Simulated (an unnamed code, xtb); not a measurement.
Two structures of CH5ClGeSi

Structure a is a singlet given by its coordinates and structure b is `[SiH3][CH2][Ge][Cl]`, a singlet. Both are isolated molecules in the gas phase, relaxed with r2SCAN-D4/def2-SVP; the shapes shown needn't be the lowest conformers.

a (Å):

```csv
atom,x (Å),y (Å),z (Å)
C,0.0020,-2.7451,1.0444
Cl,-0.7090,0.2484,-0.0431
Ge,1.3141,-0.4322,-1.6318
Si,0.8579,-1.1341,0.6208
H,0.7521,-3.4925,1.3542
H,-0.7108,-2.6183,1.8746
H,-0.5354,-3.1442,0.1707
H,1.4025,-0.5114,1.8671
H,2.1112,0.7998,-1.0119
```

Close contacts (Å): C1–Si4 1.87, Cl2–Ge3 2.66, Cl2–Si4 2.19, Ge3–Si4 2.40, C1–H5 1.10, C1–H6 1.10, C1–H7 1.10, Ge3–H9 1.59, Si4–H8 1.50.

b (Å):

```
atom    x (Å)    y (Å)    z (Å)
   C  -0.8478  -0.3673   0.3150
  Cl   1.5809  -2.2982  -0.0767
  Ge  -0.2845  -1.6577  -1.0847
  Si   0.3063   1.1329   0.2802
   H  -1.8854  -0.0477   0.1139
   H   0.7884   1.3651  -1.1220
   H  -0.4068   2.3720   0.7167
   H  -0.7938  -0.8235   1.3189
   H   1.4951   0.9032   1.1470
```

Runs give these differences E(b) − E(a): GFN2-xTB −50.4 kJ/mol; HF/STO-3G −79.3 kJ/mol (at GFN2-xTB geometries); r2SCAN-D4/def2-SVP//GFN2-xTB −20.9 kJ/mol.

Q: Estimate E(b) − E(a) at the level CCSD(T)/def2-SVP + ΔMP2/def2-TZVPP.

A: Calculated at CCSD(T)/def2-SVP + ΔMP2/def2-TZVPP: E(b) − E(a) = −18.6 kJ/mol, so structure b lies lower.

The same difference at several levels:

| level | geometry | E(b) − E(a) (kJ/mol) | departure from the last row (kJ/mol) | job, with rough time for the two |
| --- | --- | --- | --- | --- |
| GFN2-xTB | GFN2-xTB | −50.4 | −31.8 | optimisation |
| HF/STO-3G | GFN2-xTB | −79.3 | −60.7 | single point, 0.46 s |
| r2SCAN-D4/def2-SVP//GFN2-xTB | GFN2-xTB | −20.9 | −2.3 | single point, 2.7 s |
| r2SCAN-D4/def2-SVP | r2SCAN-D4/def2-SVP | −6.6 | +12.0 | optimisation, 52 s |
| HF/def2-SVP | r2SCAN-D4/def2-SVP | −31.8 | −13.2 | part of the CCSD(T) run |
| MP2/def2-SVP | r2SCAN-D4/def2-SVP | −22.0 | −3.4 | part of the CCSD(T) run |
| CCSD(T)/def2-SVP | r2SCAN-D4/def2-SVP | −19.6 | −1.0 | single point |
| CCSD(T)/def2-SVP + ΔMP2/def2-TZVPP | r2SCAN-D4/def2-SVP | −18.6 |  | single point, 23 s |

None of the levels shown reverses the order. The largest departure from CCSD(T)/def2-SVP + ΔMP2/def2-TZVPP is that of HF/STO-3G, 60.7 kJ/mol. The last row adds to CCSD(T) the change of the MP2 difference between the two basis sets, here +1.0 kJ/mol.

With harmonic frequencies from r2SCAN-D4/def2-SVP (ideal gas, rigid rotor, one conformer each, 298.15 K, 1 atm): on the last row, ΔE + ΔZPE = −23.9 kJ/mol. A mode under 50 cm⁻¹ makes harmonic enthalpies and free energies unreliable, so none is given.

The correlated steps freeze 20 core orbitals; the filled d shell of Ge is correlated, in a basis made for valence electrons. Programs: unnamed code, xtb 6.7.1; the last row on 2 threads of Intel(R) Xeon(R) 6975P-C (Granite Rapids) on a shared host.
